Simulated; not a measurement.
Reactions of CH7ClOSi2 (`CO[SiH]([SiH3])Cl`).

Computed with an electronic-structure code on PBE0-D4/def2-TZVP structures; ΔE is electronic, products minus reactants. CCSD(T)/CBS adds triple-zeta CCSD(T) − MP2 to the extrapolated MP2 energy (def2 sets, frozen cores). This one scheme is used for every species. Functionals use def2-TZVPP. B3LYP here is the variant with VWN-RPA as its local correlation; programs differ in this. Triplets are unrestricted, without spin–orbit coupling. def2 core potentials past Kr. For Ge, Se, Sn outer-core shells are correlated without core-valence functions, which leaves a few kJ/mol of doubt a bond. Scalar relativity is left out up to krypton. One conformer a species, not always the lowest.

```
                                                                                            reaction  B3LYP-D4 (kJ/mol)  ωB97X-V (kJ/mol)  B2PLYP (kJ/mol)  CCSD(T)/CBS(def2) (kJ/mol)
                             `CO[SiH]([SiH3])Cl` + `N=C(N)[SeH]` → `N=C(N)[Se][SiH3]` + `CO[SiH2]Cl`                -61               -61              -65                         -67
                                          `CO[SiH]([SiH3])Cl` + CH₃NH₂ → `CN[SiH]([SiH3])Cl` + CH₃OH                 39                39               42                          38
`CO[SiH]([SiH3])Cl` + `[CH3][Ge]([OH])([OH])[Cl]` → `C[O][Ge]([CH3])([OH])[Cl]` + `O[SiH]([SiH3])Cl`                  3                 2                3                           2
                                                          `CO[SiH]([SiH3])Cl` → `C[Si](O)([SiH3])Cl`                -98               -99             -100                        -105
                                                  `CO[SiH]([SiH3])Cl` + HCl → `CO[SiH](Cl)Cl` + SiH₄               -111              -112             -116                        -112
                         `CO[SiH]([SiH3])Cl` + `[NH2][Sn][OH]` → `[NH2][Sn][O][SiH3]` + `CO[SiH2]Cl`               -112              -109             -117                        -114
                   `CO[SiH]([SiH3])Cl` + `O[SiH]([SiH3])S` → `CO[SiH]([SiH3])S` + `O[SiH]([SiH3])Cl`                 -5                -4               -4                          -4
                                                `CO[SiH]([SiH3])Cl` + H₂S → `CO[SiH]([SiH3])S` + HCl                 38                40               40                          38
                        `CO[SiH]([SiH3])Cl` + `O[SiH2][AlH2]` → `[AlH2][SiH2]O[SiH3]` + `CO[SiH2]Cl`               -105              -103             -111                        -106
                                        `CO[SiH]([SiH3])Cl` → `[CH2]` (triplet) + `O[SiH]([SiH3])Cl`                383               399              377                         383
```

Largest T1 diagnostic: 0.017, for `[NH2][Sn][OH]`.

Wall times of runs on species here (2 to 13 atoms): PBE0-D4/def2-TZVPP single point (22 runs), 0.2 to 14 s each on 2 to 4 threads, plus one NVIDIA H100 GPU for one of the runs; wB97X-V/def2-TZVPP single point (22 runs), 0.45 to 26 s each on 2 to 4 threads, plus one NVIDIA H100 GPU for one of the runs; PBE0-D4/def2-TZVP relaxation (22 runs), 0.6 s to 4.1 min each on 2 to 4 threads, plus one NVIDIA H100 GPU for one of the runs; PBE0-D4/def2-TZVP vibrational analysis (19 runs), 1.5 s to 10 min each on 2 to 4 threads. They ran on various AMD EPYC, Arm Neoverse and Intel Xeon processors (where recorded). Some hosts and some GPUs were shared, so the times are rough. The program was a development build.
